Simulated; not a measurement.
Reactions of CH$_{3}$ClF$_{2}$Si, SMILES `FC(F)([SiH3])Cl`.

Computed with an electronic-structure code on PBE0-D4/def2-TZVP structures; ΔE is electronic, products minus reactants. CBS: MP2 limit from def2 TZ/QZ plus the TZ coupled-cluster correction, frozen cores. This one scheme is used for every species. Functionals use def2-TZVPP. def2 core potentials past Kr. For Br, Hf, Se outer-core shells are correlated without core-valence functions, which leaves a few kJ/mol of doubt a bond. Scalar relativity is left out up to krypton. One conformer a species, not always the lowest.

```tsv
reaction	CCSD(T)/CBS(def2) (kcal/mol)
`FC(F)([SiH3])Cl` + HBr → `FC(F)(Cl)Br` + SiH₄	?
`FC(F)([SiH3])Cl` + `C[O][Hf]([NH2])([OH])[OH]` → `C[O][Hf]([NH2])([OH])[O][SiH3]` + `FC(F)Cl`	-34.3
`FC(F)([SiH3])Cl` + `OCS` → `[SiH3]OCS` + `FC(F)Cl`	?
`FC(F)([SiH3])Cl` + `[SiH3]C#CS` → `[SiH3]C#CS[SiH3]` + `FC(F)Cl`	-20.6
`FC(F)([SiH3])Cl` + `FC(F)Cl` → `FC(F)(Cl)C(F)(F)Cl` + SiH₄	5.3
`FC(F)([SiH3])Cl` + `N=C(N)[SeH]` → `N=C(N)[Se][SiH3]` + `FC(F)Cl`	-21.2
`FC(F)([SiH3])Cl` + `C#CC=S` → `[SiH3]C#CC=S` + `FC(F)Cl`	-15.4
`FC(F)([SiH3])Cl` + NH₃ → `NC(F)(F)[SiH3]` + HCl	-3.9
`FC(F)([SiH3])Cl` + `[BH2][Zn][F]` → `[F][Zn][BH][SiH3]` + `FC(F)Cl`	?
```

(1) Fill in the missing values. (Estimate.)

Largest T1 diagnostic: 0.016, for `[F][Zn][BH][SiH3]`.

Results:

(1) Computed: `FC(F)([SiH3])Cl` + HBr → `FC(F)(Cl)Br` + SiH₄: +12.9 kcal/mol; `FC(F)([SiH3])Cl` + `OCS` → `[SiH3]OCS` + `FC(F)Cl`: -26.9 kcal/mol; `FC(F)([SiH3])Cl` + `[BH2][Zn][F]` → `[F][Zn][BH][SiH3]` + `FC(F)Cl`: -4.1 kcal/mol.

Wall-clock times of runs on species here (2 to 16 atoms): PBE0-D4/def2-TZVPP single point (21 runs), 0.2 to 14 s each on 2 to 4 threads, plus one NVIDIA H100 GPU for 2 of the runs; PBE0-D4/def2-TZVP vibrational analysis (18 runs), 1.5 s to 2.8 min each on 2 to 4 threads, plus one NVIDIA H100 GPU for 3 of the runs. They ran on various AMD EPYC, Arm Neoverse and Intel Xeon processors (where recorded). Some hosts and some GPUs were shared, so the times are rough. The program was a development build.
